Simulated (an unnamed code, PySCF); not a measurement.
Input for PySCF:
```python
from pyscf import gto, scf, mp

mol = gto.Mole()
mol.atom = '''
    Al    1.35190151   -0.25392784   -0.03063847
    Al   -1.35190151    0.25392784    0.03063847
    O     0.22572182    1.19536812    0.05275813
    C     0.48928968    2.57965935    0.20967542
    H     1.43332411    2.71371721    0.74141478
    H     0.55802806    3.06333856   -0.76596406
    H    -0.31761012    3.04259541    0.78109662
    H     2.08651786   -0.40790565    1.31800846
    H     2.03257327   -0.36578378   -1.41136041
    O    -0.22572182   -1.19536812   -0.05275813
    C    -0.48928968   -2.57965935   -0.20967542
    H    -1.43332411   -2.71371721   -0.74141478
    H     0.31761012   -3.04259541   -0.78109662
    H    -0.55802806   -3.06333856    0.76596406
    H    -2.03257327    0.36578378    1.41136041
    H    -2.08651786    0.40790565   -1.31800846
'''
mol.basis = 'sto-3g'
mol.verbose = 4
mol.build()

mf = scf.RHF(mol)
mf.kernel()

pt = mp.MP2(mf, frozen=14)
pt.kernel()
print('E(MP2) = %.10f' % pt.e_tot)
```

Task: Write the same job for the unnamed code.

Result: This is not unique; one that fits is 
Unnamed-code input:
```yaml
crystal:
  periodic: [false, false, false]
  atoms:
    - {symbol: Al, position_ang: [1.35190151, -0.25392784, -0.03063847]}
    - {symbol: Al, position_ang: [-1.35190151, 0.25392784, 0.03063847]}
    - {symbol: O, position_ang: [0.22572182, 1.19536812, 0.05275813]}
    - {symbol: C, position_ang: [0.48928968, 2.57965935, 0.20967542]}
    - {symbol: H, position_ang: [1.43332411, 2.71371721, 0.74141478]}
    - {symbol: H, position_ang: [0.55802806, 3.06333856, -0.76596406]}
    - {symbol: H, position_ang: [-0.31761012, 3.04259541, 0.78109662]}
    - {symbol: H, position_ang: [2.08651786, -0.40790565, 1.31800846]}
    - {symbol: H, position_ang: [2.03257327, -0.36578378, -1.41136041]}
    - {symbol: O, position_ang: [-0.22572182, -1.19536812, -0.05275813]}
    - {symbol: C, position_ang: [-0.48928968, -2.57965935, -0.20967542]}
    - {symbol: H, position_ang: [-1.43332411, -2.71371721, -0.74141478]}
    - {symbol: H, position_ang: [0.31761012, -3.04259541, -0.78109662]}
    - {symbol: H, position_ang: [-0.55802806, -3.06333856, 0.76596406]}
    - {symbol: H, position_ang: [-2.03257327, 0.36578378, 1.41136041]}
    - {symbol: H, position_ang: [-2.08651786, 0.40790565, -1.31800846]}
basis:
  gaussian:
    orbitals: STO-3G
magnetization: {spin_polarized: false}
correlation: {method: mp2, electrons: outside_noble_gas}
accuracy: high
```

Both were run: PySCF gave -706.799303 Eh and the unnamed code -706.799303 Eh, 0.000 mEh apart.
